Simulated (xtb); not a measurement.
C2H4NO, doublet, at a GFN2-xTB geometry.

Input for xtb:
```
$ xtb mol.xyz --gfn 0 --uhf 1 --etemp 1000 --json

# file mol.xyz
8

O      0.26454729     1.29773969     0.28038356
C     -0.00493724     0.12821280     0.02873673
N      0.98714613    -0.78717018    -0.20832170
C     -1.33891368    -0.38189073    -0.04047884
H      0.79601498    -1.74930651    -0.41636310
H     -1.54281494    -1.41283947    -0.26342944
H     -2.15856718     0.28838609     0.13621077
H      1.94207144    -0.47589881    -0.17078220
```

Problem. Predict the total energy (a free energy at this electronic temperature) from GFN0-xTB in xtb.

Solution. -342.8841 eV

Problem. Predict the partial charges in atom order from GFN0-xTB.

Solution. O1 -0.52, C2 0.90, N3 -1.25, C4 -0.49, H5 0.44, H6 0.21, H7 0.23, H8 0.48
